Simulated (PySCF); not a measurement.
The aim was a calculation of C$_{2}$H$_{2}$F$_{2}$, charge +1, doublet, geometry from GFN2-xTB (a state made from the parent by changing its charge; the spin is typed, not shown lowest) with CASSCF(7,8)/cc-pVDZ in PySCF.

PySCF was given this input:
```python
from pyscf import gto, scf, mcscf
import numpy

mol = gto.M(
    atom='''
C     1.387887   -0.188717   -0.075530
C     0.013906   -0.001891   -0.000757
F    -0.824928   -0.962626    0.051386
F    -0.539468    1.148149    0.022865
H     2.060325    0.668102   -0.117853
H     1.808475   -1.194159   -0.092689
''',
    basis='cc-pvdz',
    charge=1,
    spin=1,
    verbose=4,
)

mf = scf.ROHF(mol)
mf.kernel()
mc = mcscf.CASSCF(mf, 7, 8)
mc.fix_spin_(ss=0.75)
mc.kernel()
occ = numpy.linalg.eigvalsh(mc.fcisolver.make_rdm1(mc.ci, mc.ncas, mc.nelecas))[::-1]
ss = mc.fcisolver.spin_square(mc.ci, mc.ncas, mc.nelecas)[0]
print('natural occupations', occ.round(4), ' <S^2>', round(ss, 4))
```

What the program printed (banner, timings and long lists left out):

```
level_shift factor = 0
DIIS = <class 'pyscf.scf.diis.CDIIS'>
diis_start_cycle = 1
diis_space = 8
diis_damp = 0
SCF conv_tol = 1e-09
SCF conv_tol_grad = None
SCF max_cycles = 50
direct_scf = True
direct_scf_tol = 1e-13
num. doubly occ = 15  num. singly occ = 1
Set gradient conv threshold to 3.16228e-05
init E= -276.447553185728
  HOMO = -0.207918834389377  LUMO = 0.125816552718247  gap/eV = 9.08140
cycle= 1 E= -275.24251475306  delta_E= 1.21  |g|= 0.87  |ddm|= 1.56
  HOMO = -0.638487069821235  LUMO = -0.242866426716525  gap/eV = 10.76539
cycle= 2 E= -275.377686420713  delta_E= -0.135  |g|= 0.498  |ddm|= 0.662
  HOMO = -0.514833331694714  LUMO = -0.11915324194791  gap/eV = 10.76700
cycle= 3 E= -275.425604988998  delta_E= -0.0479  |g|= 0.091  |ddm|= 0.227
  HOMO = -0.497765283926401  LUMO = -0.101059094186265  gap/eV = 10.79493
cycle= 4 E= -275.427263060673  delta_E= -0.00166  |g|= 0.0206  |ddm|= 0.0462
  HOMO = -0.500275651546359  LUMO = -0.102961683632807  gap/eV = 10.81146
cycle= 5 E= -275.427449005376  delta_E= -0.000186  |g|= 0.00455  |ddm|= 0.0206
  HOMO = -0.500941958619229  LUMO = -0.103069643285102  gap/eV = 10.82666
cycle= 6 E= -275.427462032185  delta_E= -1.3e-05  |g|= 0.00176  |ddm|= 0.00484
  HOMO = -0.500609400855403  LUMO = -0.103055882655032  gap/eV = 10.81798
cycle= 7 E= -275.427463416989  delta_E= -1.38e-06  |g|= 0.000414  |ddm|= 0.00151
  HOMO = -0.50067379557267  LUMO = -0.103054869383476  gap/eV = 10.81976
cycle= 8 E= -275.427463547298  delta_E= -1.3e-07  |g|= 0.000111  |ddm|= 0.000566
  HOMO = -0.500647928828108  LUMO = -0.103055133986667  gap/eV = 10.81905
cycle= 9 E= -275.427463555461  delta_E= -8.16e-09  |g|= 4.1e-05  |ddm|= 0.000131
  HOMO = -0.500644574815019  LUMO = -0.103060448658675  gap/eV = 10.81882
cycle= 10 E= -275.427463556971  delta_E= -1.51e-09  |g|= 1.86e-05  |ddm|= 6.12e-05
  HOMO = -0.500641037398411  LUMO = -0.10306274106116  gap/eV = 10.81866
cycle= 11 E= -275.427463557382  delta_E= -4.11e-10  |g|= 4.17e-06  |ddm|= 4.4e-05
  HOMO = -0.500640236571354  LUMO = -0.10306296931816  gap/eV = 10.81863
Extra cycle  E= -275.427463557396  delta_E= -1.4e-11  |g|= 1.73e-06  |ddm|= 4.75e-06
converged SCF energy = -275.427463557396
Traceback (most recent call last):
  File "input.py", line 23, in <module>
  File "site-packages/pyscf/mcscf/mc1step.py", line 870, in kernel
  File "site-packages/pyscf/mcscf/casci.py", line 875, in check_sanity
  File "site-packages/pyscf/mcscf/casci.py", line 825, in ncore
AssertionError
```

Task: Diagnose this run.

Result: The numbers of orbitals and electrons are swapped; PySCF takes orbitals first. The run stops with an error: `AssertionError`. Mend: CASSCF(mf, 8, 7).
```diff
 mf.kernel()
-mc = mcscf.CASSCF(mf, 7, 8)
+mc = mcscf.CASSCF(mf, 8, 7)
 mc.fix_spin_(ss=0.75)
```
The mended run converges to -275.49909 Eh.
